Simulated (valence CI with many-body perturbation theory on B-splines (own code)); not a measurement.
Hyperfine factors and g values of Ac LXXVI

Computed by configuration interaction combined with many-body perturbation theory (CI+MBPT): four valence electrons over a frozen Dirac-Fock core [Ne], a basis of 11 s, 11 p, 9 d, 7 f, 5 g, 2 h, 1 i functions for each j, with the one-electron correlation potential Σ1, the two-electron term Σ2, the three-electron term Σ3, Breit, model QED; selected CI, second order for the rest (own B-spline code, finite nucleus).

The last digits are not significant, and no measured levels were compared; by estimate large intervals hold to a few tenths of a per cent, small ones and those within an open d or f shell to about a per cent.

A/g_I is the dipole constant over the nuclear g factor μ/I (μ in nuclear magnetons, uniformly magnetised nucleus), B/Q the quadrupole constant per barn. Both hold the static response of the core; the bare values leave it out. Large factors of s and p1/2 electrons are usually good to 5 to 10 %; those of open d and f shells near neutrality can be off by tens of per cent, and small factors of p3/2, d and f electrons come from cancelling terms and can be off by a factor of two or in sign, in half-filled shells by more. B is blank for J = 1/2, where it vanishes, and for nearly pure S terms. Energies count from the lowest level. Levels with J = 0 are left out.

Levels are named by their leading jj configuration (3d3/2^4 stands for four electrons in 3d with j = 3/2), which in mixed levels can hold well under half, so a name can repeat and another be missing. Letters in brackets count levels of one name in rising energy.

| Level | E (× 10³ cm⁻¹) | g | A/g_I (MHz) | A/g_I bare | B/Q (MHz/b) | B/Q bare |
| --- | --- | --- | --- | --- | --- | --- |
| (3s^2 3p1/2 3p3/2) J=1 | 7015.5 | 1.483 | -786000 | -769000 | 435000 | 430000 |
| (3s^2 3p1/2 3p3/2) J=2 | 7105.6 | 1.149 | 1610000 | 1590000 | 833000 | 824000 |
| (3s 3p1/2^2 3p3/2) J=2 | 8878.9 | 1.491 | 3930000 | 3870000 | 831000 | 822000 |
| (3s 3p1/2^2 3p3/2) J=1 | 9129.8 | 1.042 | -2690000 | -2630000 | 396000 | 392000 |
| (3s^2 3p1/2 3d3/2) J=2 | 9258.5 | 0.749 | 1500000 | 1480000 | 181000 | 184000 |
| (3s^2 3p1/2 3d3/2) J=1 | 9753.6 | 0.894 | -1550000 | -1510000 | 167000 | 167000 |
| (3s^2 3p1/2 3d5/2) J=2 | 11003 | 1.273 | -710000 | -692000 | 134000 | 136000 |
| (3s^2 3p1/2 3d5/2) J=3 | 11024 | 1.093 | 941000 | 931000 | 147000 | 150000 |
| (3s 3p1/2^2 3d3/2) J=1 | 11169 | 0.457 | -3410000 | -3340000 | 76900 | 78800 |
| (3s 3p1/2^2 3d3/2) J=2 | 11248 | 1.100 | 3830000 | 3770000 | 150000 | 154000 |
| (3s 3p1/2^2 3d5/2) J=3 | 12866 | 1.326 | 2530000 | 2490000 | 142000 | 145000 |
| (3s 3p1/2^2 3d5/2) J=2 | 13012 | 1.031 | -2340000 | -2290000 | 116000 | 119000 |
| (3s^2 3p3/2^2) J=2 | 14200 | 1.309 | 421000 | 419000 | 36600 | 36100 |
| (3s 3p1/2 3p3/2^2) J=2 [a] | 15778 | 1.519 | 2350000 | 2310000 | 103000 | 102000 |
| (3s 3p1/2 3p3/2^2) J=3 | 15979 | 1.304 | 3460000 | 3410000 | 36000 | 35700 |
| (3s 3p1/2 3p3/2^2) J=2 [b] | 16212 | 1.090 | 476000 | 476000 | -18400 | -18000 |
| (3s 3p1/2 3p3/2^2) J=1 [a] | 16235 | 1.251 | 2300000 | 2270000 | -566000 | -560000 |
| (3s 3p1/2 3p3/2^2) J=1 [b] | 16367 | 1.321 | 2990000 | 2940000 | 492000 | 487000 |
| (3s^2 3p3/2 3d3/2) J=3 | 16657 | 1.065 | 432000 | 432000 | 978000 | 972000 |
| (3s^2 3p3/2 3d3/2) J=1 | 16745 | 1.117 | 561000 | 559000 | -440000 | -437000 |
| (3s^2 3p3/2 3d3/2) J=2 | 16754 | 1.050 | -88800 | -78600 | -51400 | -50900 |
| (3s 3p1/2 3p3/2 3d3/2) J=2 [a] | 17895 | 1.114 | 924000 | 915000 | -46800 | -46300 |
| (3s^2 3p3/2 3d5/2) J=4 | 17952 | 1.231 | 211000 | 213000 | 1050000 | 1050000 |
| (3s 3p1/2 3p3/2 3d3/2) J=1 [a] | 17973 | 1.101 | 1310000 | 1290000 | -394000 | -392000 |
| (3s 3p1/2 3p3/2 3d3/2) J=3 [a] | 18032 | 1.110 | 2230000 | 2190000 | 332000 | 330000 |
| (3s^2 3p3/2 3d5/2) J=2 | 18061 | 1.208 | 130000 | 135000 | -565000 | -558000 |
| (3p1/2^2 3p3/2^2) J=2 | 18154 | 1.225 | 1570000 | 1550000 | -51700 | -52200 |
| (3s 3p1/2 3p3/2 3d3/2) J=4 | 18212 | 1.132 | 2720000 | 2670000 | 910000 | 905000 |
| (3s^2 3p3/2 3d5/2) J=3 | 18265 | 1.205 | 227000 | 229000 | -65700 | -62000 |
| (3s 3p1/2 3p3/2 3d3/2) J=2 [b] | 18345 | 0.905 | 1790000 | 1770000 | -306000 | -302000 |
| (3s^2 3p3/2 3d5/2) J=1 | 18379 | 1.069 | -79000 | -70400 | 141000 | 140000 |
| (3s 3p1/2 3p3/2 3d3/2) J=3 [b] | 18430 | 1.191 | 2140000 | 2100000 | 723000 | 717000 |
| (3s 3p1/2 3p3/2 3d3/2) J=1 [b] | 18478 | 1.580 | 5640000 | 5550000 | 305000 | 303000 |
| (3s 3p1/2 3p3/2 3d3/2) J=3 [c] | 18512 | 0.981 | 569000 | 567000 | 729000 | 726000 |

Task: Take the isotope of mass number 227, with I = 3/2, μ = 1.1 μN and Q = 1.74 b. What is the hyperfine structure of (3s^2 3p1/2 3d3/2) J=1?

Result: From the table A = -1140000 MHz, B = 291000 MHz. Shifts from the centre of gravity in MHz: F = 1/2: 3210000, F = 3/2: 849000, F = 5/2: -1640000.

The run behind this took 2.4 min of wall time on one thread of Intel Xeon 6975P-C (Granite Rapids). The host was shared, so the time is rough.
